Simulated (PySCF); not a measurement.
**Vertical ionisation of several complexes**

Computed with PySCF 2.14.0, r2SCAN, def2-SVP on the ligands and scalar-relativistic core potentials on the metal (def2; Stuttgart 1997 for actinides; CRENBL for Ra), no spin-orbit coupling, vacuum. One electron is taken off at the relaxed geometry; the lower of the one or two spin states computed is given. Charges are Mulliken's.

The compounds:

```json
{"compound": "Pb(CH3)2", "state": "singlet", "point group": "C2v", "M–first ligand (Å)": "2.313"}
{"compound": "RaF2(H2O)", "state": "singlet", "point group": "Cs", "M–first ligand (Å)": "2.324"}
{"compound": "ReO3(CH3)", "state": "singlet", "point group": "C3v", "M–first ligand (Å)": "1.710"}
{"compound": "ReOF5", "state": "singlet", "point group": "C4v", "M–first ligand (Å)": "1.693"}
{"compound": "Pb(OH)4", "state": "singlet", "point group": "S4", "M–first ligand (Å)": "2.095"}
```

Order them by vertical ionisation energy, lowest first.
A. ReO3(CH3)
B. Pb(CH3)2
C. Pb(OH)4
D. RaF2(H2O)
E. ReOF5

B (7.90 eV), D (8.97 eV), C (10.27 eV), A (11.64 eV), E (13.94 eV).

What are the other results?


| compound | ionisation energy (eV) | −ε(HOMO) (eV) | state after | change of charge on M (e) | spin on M after (e) |
| --- | --- | --- | --- | --- | --- |
| Pb(CH3)2 | 7.90 | 5.21 | doublet | 0.44 | 0.39 |
| RaF2(H2O) | 8.97 | 5.49 | doublet | 0.40 | 0.02 |
| ReO3(CH3) | 11.64 | 8.43 | doublet | 0.15 | -0.24 |
| ReOF5 | 13.94 | 10.63 | doublet | 0.12 | -0.15 |
| Pb(OH)4 | 10.27 | 7.34 | doublet | 0.15 | -0.08 |

One start shape was tried for each compound. Distances are means of the shortest metal–ligand contacts. Open shells may have lower solutions than those found. Not shown here to be minima: Pb(CH3)2, RaF2(H2O), ReO3(CH3), ReOF5, Pb(OH)4. Where the spin on M lies well between 0 and 1 the hole is shared, which such functionals overdo.

Cost: 13 timed runs behind this (inputs of 6 to 9 atoms) needed 4.1 s to 5.2 min of wall time each (median 35 s), on 2 threads of Arm Neoverse V1 or Intel Xeon 6975P-C (Granite Rapids). The hosts were shared with other jobs.
